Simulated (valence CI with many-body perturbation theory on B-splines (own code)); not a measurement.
# Es³³⁺: one-electron terms

Computed by valence CI with perturbative core correlation (CI+MBPT): six valence electrons over a frozen Dirac-Fock core [Kr] 4d10 4f14, radial functions for each j: 9 s, 9 p, 8 d, 6 f, 3 g, 1 h, with the one-electron correlation potential Σ1 (screened to all orders), the two-electron term Σ2, the three-electron term Σ3, Breit, model QED; selected single and double excitations, second order for the rest, scaled by the run's own slope (own B-spline code, finite nucleus).

The last digits are not significant, and no measured levels were compared; by estimate large intervals hold to a few tenths of a per cent, small ones and those within an open d or f shell to about a per cent. Among the levels kept, up to 310 cm⁻¹ of a level comes from second order outside the variational space, and about a tenth of that is noise between levels of different J, which matters for small intervals. The list stops below the first excitations out of the core.

These are the spectroscopic orbitals of the CI (the correlating ones are not listed), shaped by the core and the other valence electrons. h is the expectation value of the core's Dirac-Fock operator, without the valence repulsion; Σ1 is computed up to l = 3 at one energy for each symmetry, that of its lowest orbital but kept below the first core excitation, so for empty shells it is not the orbital's own correlation shift; Breit and QED include the response of the core.

```csv
Orbital,h (hartree),Σ1 (cm⁻¹),Breit (cm⁻¹),QED (cm⁻¹),⟨r⟩ (bohr)
5s1/2,-56.137,-25696,12010,9482,0.5455
6s1/2,-34.281,-8626,5374,4277,0.9022
7s1/2,-23.18,-4089,2807,2277,1.350
8s1/2,-16.739,-2321,1684,1370,1.883
5p1/2,-53.053,-25698,18228,1386,0.5549
6p1/2,-32.713,-8666,8159,623,0.9261
7p1/2,-22.286,-4201,4318,340,1.384
8p1/2,-16.181,-2413,2622,207,1.928
5p3/2,-48.566,-19289,8413,1664,0.6106
6p3/2,-30.549,-7094,3938,783,0.9955
7p3/2,-21.066,-3575,2514,436,1.467
8p3/2,-15.423,-2098,1550,269,2.026
5d3/2,-43.794,-16900,6482,-348,0.6323
6d3/2,-28.071,-6589,3111,-163,1.042
7d3/2,-19.625,-3481,1788,-92.6,1.534
5d5/2,-42.962,-15564,4199,2.3,0.6471
6d5/2,-27.654,-6186,2018,4.0,1.060
7d5/2,-19.382,-3288,1190,3.3,1.555
5f5/2,-37.13,-12989,1918,-325,0.6797
6f5/2,-24.676,-5649,1033,-169,1.121
5f7/2,-36.907,-12497,862,-190,0.6854
6f7/2,-24.559,-5437,445,-98.9,1.128
5g7/2,-31.537,,382,-62.2,0.7055
5g9/2,-31.512,,-48.4,-30.3,0.7069
```

Among the shells of the start configuration 5s2 5p4, Σ1 is largest in size for 5p1/2, where it is 0.22 % of h.

Lowest root of each symmetry, sizes in configuration state functions:

| J | Parity | Roots | Reference | Variational | Second order | Change by selected CI (cm⁻¹) | Change by second order (cm⁻¹) |
| --- | --- | --- | --- | --- | --- | --- | --- |
| 0 | even | 3 | 24 | 18989 | 787932 | -16206 | -22 |
| 1 | even | 2 | 46 | 43443 | 1973132 | -14556 | -48 |
| 2 | even | 3 | 65 | 43121 | 2868300 | -14681 | -42 |
| 0 | odd | 3 | 19 | 34529 | 832325 | -24121 | -27 |
| 1 | odd | 5 | 51 | 58577 | 2616051 | -24371 | -83 |
| 2 | odd | 5 | 66 | 54623 | 3636877 | -24086 | -195 |
| 3 | odd | 4 | 66 | 53537 | 4225729 | -25127 | -178 |
| 4 | odd | 2 | 56 | 52513 | 3780644 | -24817 | -118 |

Cost: the calculation behind this took 6.9 min of wall time on one thread of Intel Xeon at 2.3 GHz. The host was shared with other jobs.
